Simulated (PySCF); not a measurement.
Frontier orbitals and the lowest excitations

Compound: Hf(C5H4CHO)Cl3, C₆H₅Cl₃HfO (singlet state).
Geometry (PBE0-D3(BJ)/def2-SVP, Å), atoms numbered from 1 in this order:
```
atom  x, y, z in Å
Hf1    0.492   -0.010   -1.451
C2    -0.807   -0.005    0.683
C3    -2.282   -0.042    0.632
O4    -2.921   -1.062    0.657
C5     0.045   -1.145    0.740
C6     1.374   -0.686    0.794
C7     1.356    0.740    0.782
C8     0.014    1.159    0.721
H9    -2.775    0.960    0.581
H10   -0.300   -2.178    0.726
H11    2.269   -1.308    0.821
H12    2.232    1.388    0.798
H13   -0.344    2.188    0.688
Cl14   2.707   -0.015   -2.235
Cl15  -0.554    1.850   -2.438
Cl16  -0.542   -1.870   -2.433
```

Method: PySCF, TDDFT B3LYP/def2-SVPD, vertical, gas phase, core orbitals frozen in the response, def2 core potentials past Kr. Spin–orbit coupling is left out.

Kohn–Sham orbitals with the atoms that hold most of them (Löwdin shares over 4%, at most four atoms; ? is withheld):

| orbital | ε (eV) | atoms |
| --- | --- | --- |
| HOMO-3 | -8.95 | Cl16 40%, Cl15 29%, Cl14 28% |
| HOMO-2 | -8.16 | Cl15 19%, C6 18%, C8 17%, C5 11% |
| HOMO-1 | -8.11 | ? |
| HOMO | -7.89 | O4 64%, C3 16%, H9 8%, C2 8% |
| LUMO | -2.90 | ? |
| LUMO+1 | -2.30 | Hf1 52%, Cl14 12%, C7 7%, C6 7% |
| LUMO+2 | -1.91 | Hf1 65%, Cl16 10%, Cl15 10%, Cl14 4% |

Problem. Which atoms hold the LUMO, and with what shares?

Solution. Hf1 (bonded to 5 C and 3 Cl) 26%; O4 (bonded to C) 16%; C3 (bonded to C, O and H) 15%; C2 (bonded to 3 C and Hf) 9%. By element: hafnium 26%, carbon 24% or more, oxygen 16%.

Problem. Give the leading atoms of the HOMO-1.

Solution. C7 (bonded to 2 C, Hf and H) 19%; C2 (bonded to 3 C and Hf) 15%; Cl16 (bonded to Hf) 13%; C5 (bonded to 2 C, Hf and H) 12%. By element: carbon 45% or more, chlorine 13% or more.

Problem. The HOMO–LUMO gap is 4.99 eV. Where does the response calculation put the lowest singlet, and from which orbitals?

Solution. S1 is at 3.60 eV (f = 0.0002), 1.38 eV below the gap, made of HOMO→LUMO (92%). 

Problem. One configuration dominates each of S1, S5 and S6. Which, and how do the shares of the two leading atoms of either orbital change from the occupied to the empty one?

Solution. 
- S1 (3.60 eV, f 0.0002), HOMO→LUMO (92%): O4 64% → 16%, C3 16% → 15%, Hf1 at most 5% → 26%; the Löwdin share of hafnium is at most 5% in HOMO and 26% in LUMO
- S5 (4.88 eV, f 0.0020), HOMO→LUMO+1 (72%): O4 64% → at most 7%, C3 16% → at most 7%, Hf1 at most 5% → 52%, Cl14 at most 5% → 12%; the Löwdin share of hafnium is at most 5% in HOMO and 52% in LUMO+1 (ligand-to-metal charge transfer by this measure)
- S6 (4.93 eV, f 0.028), HOMO-2→LUMO+1 (83%): Cl15 19% → at most 7%, C6 18% → 7%, Hf1 at most 11% → 52%, Cl14 at most 11% → 12%; the Löwdin share of hafnium is at most 11% in HOMO-2 and 52% in LUMO+1 (ligand-to-metal charge transfer by this measure)

Löwdin shares depend on the basis, the more so with diffuse functions.

The TDDFT B3LYP/def2-SVPD run behind this (16 atoms in its input) took 32 min of wall time on one thread of Intel Xeon at 2.5 GHz, with a peak memory of 1.6 GiB. The host was shared with other jobs.
